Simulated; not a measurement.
Values are calculated unless marked as measured or tabulated.
All-electron atom: the berkelium ion Bk4+ in [Rn] 5f7 (the NIST ground configuration).

Level of theory: scalar-relativistic Kohn-Sham, LDA (Slater exchange, Perdew-Zunger correlation), spin-polarised, spherical densities, finite nucleus; open shells are filled with parallel spins first (spin-orbit coupling, left out, can overturn this in heavy ions); Fermi nuclear charge, rms radius 5.82 fm (estimated from 0.836 A^(1/3) + 0.57 fm) (a radial shooting solver on a logarithmic mesh with Libxc functionals).

Energy parts (hartree):
total: -32029.7913
kinetic: 38506.4454
electron-nucleus: -81714.4313
Hartree: 11681.2866
exchange-correlation: -503.0920

Orbitals (lengths in bohr, moments of r in powers of bohr; <r^-3> diverges for s and p1/2):
| orbital | occ. | eigenvalue (hartree) | <r^-3> | <r^2> |
|---|---|---|---|---|
| 1s up | 1 | -4851.234 | - | 0.0002250 |
| 1s down | 1 | -4851.234 | - | 0.0002250 |
| 2s up | 1 | -927.4321 | - | 0.003336 |
| 2s down | 1 | -927.4300 | - | 0.003336 |
| 2p up | 3 | -756.4051 | 59640 | 0.003070 |
| 2p down | 3 | -756.4031 | 59640 | 0.003070 |
| 3s up | 1 | -239.3961 | - | 0.02139 |
| 3s down | 1 | -239.3624 | - | 0.02138 |
| 3p up | 3 | -192.4988 | 14770 | 0.02342 |
| 3p down | 3 | -192.4638 | 14770 | 0.02342 |
| 3d up | 5 | -154.9208 | 1561 | 0.01959 |
| 3d down | 5 | -154.8923 | 1561 | 0.01959 |
| 4s up | 1 | -64.07407 | - | 0.09756 |
| 4s down | 1 | -64.04928 | - | 0.09756 |
| 4p up | 3 | -48.77800 | 3997 | 0.1155 |
| 4p down | 3 | -48.75498 | 3996 | 0.1155 |
| 4d up | 5 | -34.49339 | 389.0 | 0.1252 |
| 4d down | 5 | -34.46804 | 389.0 | 0.1251 |
| 4f up | 7 | -19.76855 | 88.91 | 0.1204 |
| 4f down | 7 | -19.73322 | 88.93 | 0.1202 |
| 5s up | 1 | -15.91241 | - | 0.4038 |
| 5s down | 1 | -15.80535 | - | 0.4020 |
| 5p up | 3 | -11.04523 | 1009 | 0.5174 |
| 5p down | 3 | -10.91308 | 1018 | 0.5149 |
| 5d up | 5 | -6.22616 | 82.12 | 0.7007 |
| 5d down | 5 | -6.07475 | 82.86 | 0.6983 |
| 5f up | 7 | -1.81545 | 10.23 | 1.448 |
| 5f down | 0 | -1.66862 | 10.01 | 1.518 |
| 6s up | 1 | -3.64267 | - | 1.855 |
| 6s down | 1 | -3.51093 | - | 1.892 |
| 6p up | 3 | -2.41638 | 180.1 | 2.742 |
| 6p down | 3 | -2.31986 | 170.7 | 2.834 |

The highest occupied level is 5f up at -49.401 eV. The spin density at the nucleus is -22.80 e/bohr^3 (1s 0.03, 2s -5.36, 3s -22.81, 4s 16.50, 5s -85.78, 6s 74.62). Spin moment in Bohr magnetons: 7. The electron density at the nucleus is 1.05e+07 e/bohr^3 (large components only).

Timing: the run behind this took 0.36 s (wall time) on one thread (processor not recorded).
